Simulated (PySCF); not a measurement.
Species: BrF2HP (charge +1).
Numbering: `[F:1][PH+:2]([F:3])[Br:4]` (hydrogens: H5 on P2)

Method: PBE0-D3(BJ)/def2-SVP geometry optimisation, gas phase (PySCF); density fitting, grid level 1; the optimiser is geomeTRIC in internal coordinates, started from a GFN2-xTB structure.

Step 0: E = -84745.5983 eV
```
atom  x, y, z in Å  |  force x, y, z in eV/Å
F1     -0.6216    1.2022   -0.6744    0.235   0.187   0.458
P2     -0.0582   -0.0001    0.1191    0.482   0.019  -2.126
F3     -0.6464   -1.1725   -0.7005    0.219  -0.204   0.451
Br4     2.0593   -0.0214   -0.0959   -1.080   0.008   0.509
H5     -0.7244   -0.0060    1.3340    0.144  -0.010   0.708
```

Step 1: E = -84745.7319 eV
```
atom  x, y, z in Å  |  force x, y, z in eV/Å
F1     -0.6383    1.2521   -0.6770    0.008  -0.135  -0.060
P2     -0.0819    0.0010    0.0261   -0.143  -0.005   0.329
F3     -0.6656   -1.2221   -0.7040    0.018   0.143  -0.051
Br4     1.9856   -0.0210    0.0008    0.236  -0.005  -0.120
H5     -0.5911   -0.0077    1.3363   -0.119   0.001  -0.098
```

**Question.** Estimate the geometry and energy of step 2. (The exact step hangs on the optimiser's Hessian estimate; all steps are aligned on step 1, rigid shifts and turns removed.)

**Answer.** E = -84745.7409 eV, largest force 0.065 eV/Å
```
atom  x, y, z in Å  |  force x, y, z in eV/Å
F1     -0.6346    1.2373   -0.6793    0.010   0.042   0.014
P2     -0.0773    0.0010    0.0459    0.049   0.000  -0.043
F3     -0.6609   -1.2070   -0.7056    0.008  -0.043   0.012
Br4     1.9998   -0.0213   -0.0195   -0.043   0.000   0.009
H5     -0.6184   -0.0077    1.3409   -0.024   0.002   0.008
```

The energy changes by -0.0090 eV. The first-order estimate −F·Δx gives -0.0189 eV and the mean of the old and new forces, exact on a quadratic surface, -0.0085 eV. The step makes an angle of 40° with the force vector and moves no atom by more than 0.028 Å.

The cost below is that of the whole optimisation. On an AMD EPYC 9R45 with one thread, no GPU, shared host, this took 5.2 s and 0.45 GiB of memory at its peak.
